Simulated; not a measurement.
Consider the formal exchange of groups at a Te–C bond: `BNC[TeH]` + `C[SiH3]` → `C[SiH2][TeH]` + `BNC`.

Isolated molecules relaxed with PBE0-D4/def2-TZVP; ΔE leaves out vibrations. CCSD(T)/CBS adds triple-zeta CCSD(T) − MP2 to the extrapolated MP2 energy (def2 sets, frozen cores). This one scheme is used for every species. Functionals use def2-TZVPP. B3LYP here is the variant with VWN-RPA as its local correlation; programs differ in this. def2 core potentials past Kr. For Te outer-core shells are correlated without core-valence functions, which leaves a few kJ/mol of doubt a bond. One conformer a species, not always the lowest.

`BNC[TeH]`:

```xyz
10

B     1.555   -0.480    0.050
N     0.557    0.484    0.099
C    -0.700    0.426   -0.575
Te   -2.424    0.320    0.743
H     1.378   -1.457   -0.619
H     2.557   -0.299    0.676
H     0.671    1.297    0.685
H    -0.893    1.317   -1.177
H    -0.730   -0.449   -1.220
H    -1.969   -1.158    1.338
```

`C[SiH3]`:

Z-matrix (Å, degrees):
```
C
Si 1 1.871
H 1 1.092 2 110.8
H 1 1.092 2 110.8 3 -120.0
H 1 1.092 2 110.8 3 120.0
H 2 1.488 1 110.7 3 -179.9
H 2 1.488 1 110.7 3 -59.9
H 2 1.488 1 110.7 3 60.1
```

`C[SiH2][TeH]`:

```xyz
9

C    -1.183    0.356   -0.154
Si    0.605    0.396    0.382
Te    1.633   -1.881    0.476
H    -1.601    1.367   -0.153
H    -1.772   -0.268    0.520
H    -1.272   -0.051   -1.163
H     0.742    0.899    1.775
H     1.400    1.267   -0.523
H     1.448   -2.085   -1.160
```

`BNC`:

Z-matrix (Å, degrees):
```
C
N 1 1.444
H 1 1.090 2 109.0
H 1 1.094 2 111.6 3 119.5
H 1 1.094 2 111.6 3 -119.5
B 2 1.383 1 126.9 3 0.1
H 2 1.008 1 113.9 3 -179.9
H 6 1.197 2 118.8 1 180.0
H 6 1.199 2 118.9 1 -0.0
```

Is it downhill or uphill in electronic energy at CCSD(T)/CBS, and by how much? (Best estimate.)

The calculation gave: Downhill: ΔE = -96.0 kJ/mol.

What do these levels give: PBE-D4, PBE0-D4, r2SCAN, PBE0, B3LYP, HF/def2-TZVPP, CCSD/def2-TZVPP, CCSD(T)/def2-TZVPP, SCS-MP2/def2-QZVPP, HF/CBS(def2), MP2/CBS(def2), CCSD/CBS(def2)? (An estimate is asked.)

The program gave: PBE-D4 -95.7, PBE0-D4 -101.5, r2SCAN -98.5, PBE0 -101.9, B3LYP -94.0, HF/def2-TZVPP -102.9, CCSD/def2-TZVPP -94.1, CCSD(T)/def2-TZVPP -91.9, SCS-MP2/def2-QZVPP -94.2, HF/CBS(def2) -102.5, MP2/CBS(def2) -99.0, CCSD/CBS(def2) -98.3 kJ/mol.

Largest T1 diagnostic among the species: 0.012.

From PBE to PBE0 (25 % exact exchange), in def2-TZVPP and without D4, ΔE moves by −5.6 kJ/mol. In def2-TZVPP, CCSD(T) changes the Hartree–Fock value by +11.0 kJ/mol (the triples alone add +2.3 kJ/mol) and MP2 changes it by +8.0 kJ/mol.

Wall-clock times of runs on species here (8 to 10 atoms): PBE-D4/def2-TZVPP single point (4 runs), 0.75 to 2.8 s each; PBE0-D4/def2-TZVPP single point (4 runs), 0.7 to 3.3 s each; PBE0-D4/def2-TZVP relaxation (4 runs), 2.9 to 33 s each; MP2/def2-QZVPP single point (3 runs), 4.6 to 25 s each; PBE0-D4/def2-TZVP vibrational analysis (3 runs), 18 s to 2.1 min each; CCSD(T)/def2-TZVPP single point (4 runs), 3.9 s to 2.5 min each. They ran on 2 to 4 threads of Arm Neoverse V1 or Arm Neoverse V2 (where recorded). Some hosts were shared, so the times are rough. The program was a development build.
